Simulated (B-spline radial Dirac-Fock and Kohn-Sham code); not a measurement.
# Elastic scattering of 22.5 keV positrons by neutral californium

The computed values come from a B-spline atomic structure program: relativistic (Dirac) partial waves in the static field of the Dirac-Fock atom, without polarisation or absorption potentials.

The run's input, task.json:

```json
{"items": [{
  "Z": 98,
  "q": 0,
  "cfg": [[1, 0, 2], [2, 0, 2], [2, 1, 6], [3, 0, 2], [3, 1, 6], [3, 2, 10], [4, 0, 2], [4, 1, 6], [4, 2, 10], [4, 3, 14], [5, 0, 2], [5, 1, 6], [5, 2, 10], [5, 3, 10], [6, 0, 2], [6, 1, 6], [7, 0, 2]],
  "A": 251,
  "rrms": 5.8435,
  "do": "elastic",
  "energies": [[22500.0, 1]],
  "theta": [0, 0.5, 1, 2, 4, 8, 12, 16, 24, 32, 45, 60, 75, 90, 105, 120, 135, 150, 165, 180]
}]}
```

Command: `python xray2_run.py task.json out`

| θ (°) | dσ/dΩ (a₀²/sr) |
| --- | --- |
| 0 | 720 |
| 0.5 | 573 |
| 1 | 344 |
| 2 | 127 |
| 4 | 27.3 |
| 8 | 3.49 |
| 12 | 1.02 |
| 16 | 0.413 |
| 24 | 0.113 |
| 32 | 0.0457 |
| 45 | 0.0151 |
| 60 | 0.00588 |
| 75 | 0.00288 |
| 90 | 0.00167 |
| 105 | 0.00109 |
| 120 | 0.000790 |
| 135 | 0.000621 |
| 150 | 0.000525 |
| 165 | 0.000476 |
| 180 | 0.000461 |

The total elastic cross section is 2.49 a₀², the first transport cross section 0.0382 a₀² and the second, weighted with (3/2) sin²θ, 0.0852 a₀². The mean deflection is ⟨1 − cos θ⟩ = 0.0153, and 0.22 % of the collisions scatter beyond 90°.
